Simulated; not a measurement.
`C=C[CH2][AlH][Cl]` and `C=CCN[SiH3]` differ in one atom or group.

PBE0-D4/def2-TZVP geometries, multiplicity 1. Each molecule was computed in one conformer, which needn't be the lowest.

```csv
property,`C=C[CH2][AlH][Cl]`
size of the dipole moment (PBE/def2-TZVPP) / D,2.54
LUMO energy (PBE/def2-TZVPP) / eV,-2.00
size of the dipole moment (ωB97M-V/def2-TZVPP) / D,2.63
HOMO–LUMO gap (PBE0/def2-TZVPP) / eV,6.06
LUMO energy (PBE0/def2-TZVPP) / eV,-1.08
HOMO–LUMO gap (B3LYP/def2-TZVPP) / eV,5.65
```

Question: What does the change do to each property? (Estimate.)

Answer: the program gave:
```
                                          property  `C=CCN[SiH3]`  shift
    size of the dipole moment (PBE/def2-TZVPP) / D           0.95  -1.59
                 LUMO energy (PBE/def2-TZVPP) / eV          -0.99   1.01
size of the dipole moment (ωB97M-V/def2-TZVPP) / D           1.02  -1.61
              HOMO–LUMO gap (PBE0/def2-TZVPP) / eV           6.86   0.80
                LUMO energy (PBE0/def2-TZVPP) / eV           0.02   1.10
             HOMO–LUMO gap (B3LYP/def2-TZVPP) / eV           6.41   0.76
```

With PBE0 the HOMO rises by 0.30 eV and the LUMO rises by 1.10 eV, so the gap widens by about 0.80 eV. PBE moves the HOMO by 0.55 eV and ωB97M-V by 0.09 eV. The zero-point energy changes by 89.9 kJ/mol with +9 modes. Dipoles are sizes alone; their direction can turn.

B3LYP here is the variant with VWN-RPA as its local correlation; programs differ in this.

Positive LUMOs are unbound, so they and the gaps depend on the basis.

Wall-clock times of runs on species here (11 to 14 atoms): PBE0-D4/def2-TZVPP single point (2 runs), 2.9 to 4.2 s each; B97M-V/def2-TZVPP single point (2 runs), 7 to 13 s each; wB97M-V/def2-TZVPP single point (2 runs), 9.5 to 16 s each; PBE0-D4/def2-TZVP relaxation (2 runs), 35 to 67 s each; PBE0-D4/def2-TZVP vibrational analysis (2 runs), 2.5 to 4.2 min each. They ran on 4 threads of AMD EPYC 7B13 (where recorded). Some hosts were shared with other jobs. The program was a development build.
